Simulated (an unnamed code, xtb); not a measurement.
One start relaxed at several levels (xtb for GFN2-xTB, else the unnamed code in def2-TZVP with def2 ECPs; the unnamed code runs restricted): [SbCl4]+ (intended: SMILES [Cl][Sb+]([Cl])([Cl])[Cl]), all coordinates scaled by 0.88.

```xyz
5

Sb     0.0018     0.0047    -0.0056
Cl     0.1054     0.3938    -1.9778
Cl     0.1404     1.7208     1.0505
Cl    -1.7604    -0.8919     0.4105
Cl     1.5127    -1.2274     0.5225
```
Charge +1, spin multiplicity 1.

Bonds are judged by distance (1.2 times the sum of covalent radii, 1.32 for bridging hydrogen, 1.5 where pieces are held stiffly; atoms across a flat four-ring of two O, N, S or halogen bridges, and doubly bridged s-block atoms, are not joined).

```json
[
 {"level": "GFN2-xTB", "first stationary point": "minimum", "lowering from it (kcal/mol)": "0.0", "final structure": "same bonds", "point group": "Td", "Cl–Sb bonds (Å)": "2.295", "lowest mode (cm⁻¹)": "71", "rough cost (core-s, shared machine)": "-"},
 {"level": "PBE", "first stationary point": "minimum", "lowering from it (kcal/mol)": "0.0", "final structure": "same bonds", "point group": "Td", "Cl–Sb bonds (Å)": "2.266", "lowest mode (cm⁻¹)": "99", "rough cost (core-s, shared machine)": "100"},
 {"level": "B3LYP (VWN5)", "first stationary point": "minimum", "lowering from it (kcal/mol)": "0.0", "final structure": "same bonds", "point group": "Td", "Cl–Sb bonds (Å)": "?", "lowest mode (cm⁻¹)": "?", "rough cost (core-s, shared machine)": "500"}
]
```

Q: Estimate the withheld B3LYP (VWN5) entries.

A: 
- B3LYP (VWN5), Cl–Sb bonds (Å): 2.263
- B3LYP (VWN5), lowest mode (cm⁻¹): 104
